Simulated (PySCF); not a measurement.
Z-matrix (Å, degrees):
```
I
```
Charge 0, spin multiplicity 2.

Task: What highest occupied spin orbital and total energy does ωB97X-D3(BJ)/def2-TZVP (with the def2 effective core potential on iodine) in PySCF give?

Result: 
highest occupied spin orbital: -10.26 eV
total energy: -8102.61 eV
